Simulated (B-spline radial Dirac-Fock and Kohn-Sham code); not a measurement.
**At⁶⁵⁺: scattering cross sections and density moments**

System: the At⁶⁵⁺ ion, configuration [Ar] 3d2.

Input of the calculation (task.json; shells as n, l, electrons):

```json
{"items": [{
  "Z": 85,
  "q": 65,
  "cfg": [[1, 0, 2], [2, 0, 2], [2, 1, 6], [3, 0, 2], [3, 1, 6], [3, 2, 2]],
  "A": 210,
  "rrms": 5.5391,
  "do": ["scatter"],
  "s": [0.0, 0.1, 0.12, 0.14, 0.17, 0.21, 0.26, 0.32, 0.39, 0.48, 0.59, 0.72, 0.88, 1.08, 1.32, 1.61, 1.97, 2.42, 2.96, 3.62, 4.43, 5.42, 6.63],
  "pz": [0, 0.1, 0.15, 0.21, 0.31, 0.45, 0.66, 0.96, 1.4, 2.0, 3.0, 4.3, 6.3, 9.1, 13.0, 19.0, 28.0, 41.0, 60.0, 87.0, 130.0],
  "hv_scatter": [5000, 8047.8, 10000, 20000, 30000, 200000, 500000, 1000000]
}]}
```

Launch: `python xray_run.py task.json out`

Calculated with a radial B-spline solver, using Dirac-Fock orbitals of the configuration average with a finite nucleus.

| Property | Result |
| --- | --- |
| Sum of ⟨r⟩ | 2.034 bohr |
| Sum of ⟨r²⟩ | 0.3069 bohr² |
| Sum of ⟨1/r⟩ | 498.86 per bohr |
| Langevin diamagnetic susceptibility | -0.243 × 10⁻⁶ cm³/mol |
| Lamb shielding (α²/3)Σ⟨1/r⟩ | 8855 ppm |

Coherent scattering is the Thomson cross section weighted by f₀², without anomalous dispersion; incoherent scattering is Klein-Nishina weighted by S. The Lamb formula is the non-relativistic shielding expression. Electron correlation is left out. A dash stands where the photon energy is too low for the impulse approximation behind that column.

```
hν (keV)  coherent (b)  incoherent (b)  incoherent per electron (b)
       5         261.3               –                            –
  8.0478         253.9               –                            –
      10         247.7               –                            –
      20         204.3               –                            –
      30         157.7               –                            –
     200         13.12           6.360                        0.318
     500         2.649           5.312                        0.266
    1000        0.7154           4.077                        0.204
```

Incoherent scattering overtakes coherent scattering between 200 and 500 keV.
